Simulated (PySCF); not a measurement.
Members of one series of related molecules.

All values: wB97X-D/def2-SVPD (PySCF) at PBE0-D3(BJ)/def2-SVP geometries, gas phase, one conformer each. Core orbitals are frozen in the response; Δα² is half the sum of the squared differences of the principal polarisabilities. The calculation is non-relativistic, for germanium too.

(1) Rank by dipole moment, highest first.
A. `[CH3:1][CH2:2][GeH2:3][GeH2:4][SiH3:5]` with C1–C2–Ge3–Ge4 57°, C2–Ge3–Ge4–Si5 43°
B. `[SiH3:1][GeH2:2][GeH2:3][CH2:4][Cl:5]` with Si1–Ge2–Ge3–C4 59°, Ge2–Ge3–C4–Cl5 -55°
C. `[CH3:1][O:2][GeH2:3][GeH2:4][SiH3:5]` with C1–O2–Ge3–Ge4 69°, O2–Ge3–Ge4–Si5 -47°
D. `[SiH3:1][S:2][GeH2:3][GeH2:4][SiH3:5]` with Si1–S2–Ge3–Ge4 68°, S2–Ge3–Ge4–Si5 30°

(2) Rank by HOMO–LUMO gap, lowest first.
A. `[SiH3][S][GeH2][GeH2][SiH3]`
B. `[SiH3][O][GeH2][GeH2][SiH3]`
C. `C[CH2][GeH2][GeH2][SiH3]`

(3) Rank by HOMO energy, lowest first.
A. `[SiH3][S][GeH2][GeH2][SiH3]`
B. `[SiH3][O][GeH2][GeH2][SiH3]`
C. `C[CH2][GeH2][GeH2][SiH3]`
D. `[GeH2]([GeH2][SiH3])[O]C`

Results:

(1) B (1.58 D), D (1.37 D), C (1.17 D), A (0.84 D).

(2) A (9.84 eV), B (10.46 eV), C (10.79 eV).

(3) B (-9.44 eV), C (-9.31 eV), D (-9.17 eV), A (-8.91 eV).

All values together:

```tsv
SMILES	formula	μ (D)	HOMO (eV)	LUMO (eV)	α (Å³)	Δα (Å³)	electrons	α per electron (Å³)	ΔSCF removal energy (eV)
[SiH3][S][GeH2][GeH2][SiH3]	Ge2H10SSi2	1.37	-8.91	0.93	21.36	3.69	118	0.181	8.98
C[O][GeH2][GeH2][SiH3]	CH10Ge2OSi	1.17	-9.17	1.19	16.88	4.97	102	0.165	9.26
[SiH3][GeH2][GeH2][CH2]Cl	CH9ClGe2Si	1.58	-9.53	1.31	18.13	5.29	110	0.165	9.61
[SiH3][O][GeH2][GeH2][SiH3]	Ge2H10OSi2	1.22	-9.44	1.01	18.54	4.15	110	0.169	9.51
C[CH2][GeH2][GeH2][SiH3]	C2H12Ge2Si	0.84	-9.31	1.48	18.18	4.10	102	0.178	9.38
```

Conformers: `[SiH3:1][S:2][GeH2:3][GeH2:4][SiH3:5]` with Si1–S2–Ge3–Ge4 68°, S2–Ge3–Ge4–Si5 30°; `[CH3:1][O:2][GeH2:3][GeH2:4][SiH3:5]` with C1–O2–Ge3–Ge4 69°, O2–Ge3–Ge4–Si5 -47°; `[SiH3:1][GeH2:2][GeH2:3][CH2:4][Cl:5]` with Si1–Ge2–Ge3–C4 59°, Ge2–Ge3–C4–Cl5 -55°; `[SiH3:1][O:2][GeH2:3][GeH2:4][SiH3:5]` with Si1–O2–Ge3–Ge4 -59°, O2–Ge3–Ge4–Si5 -37°; `[CH3:1][CH2:2][GeH2:3][GeH2:4][SiH3:5]` with C1–C2–Ge3–Ge4 57°, C2–Ge3–Ge4–Si5 43°.

Problem. By how much does the ΔSCF value exceed −ε(HOMO) over the species that have both?

Solution. By 0.06 to 0.09 eV, 0.07 eV on average, over 5 species.

Run times: 5 timed runs behind this (TDDFT wB97X-D/def2-SVPD; inputs of 14 to 17 atoms) needed 2.5 to 7.1 min of wall time each (median 3.1 min), on one thread (processor not recorded).
